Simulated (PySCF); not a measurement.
No⁺: ionisation energy

No⁺ [Rn] 5f14 7s1 (2S) → No²⁺ [Rn] 5f14 (1S), as a difference of total energies. All numbers are calculated (PySCF 2.14, scalar relativity by spin-free X2C-1e, in cc-pVDZ-X2C). Correlated levels: valence: [Xe] 4f14 5d10 frozen. The calculations carry no spin-orbit coupling.

```csv
method,ionisation energy (eV)
UHF,11.768
MP2 (valence),12.739
SCS-MP2 (valence),12.547
CCSD (valence),12.469
CCSD(T) (valence),12.541
```

Errors of the correlated levels include the incompleteness of this basis and the frozen core.

Q: Which method comes closest to the reference value, and which is furthest?

A: The reference is 12.93 ± 0.04 eV (theoretical estimate listed by NIST; NIST Atomic Spectra Database, ionization energies). Closest: MP2 (valence) (error -0.191 eV); furthest: UHF (error -1.162 eV).
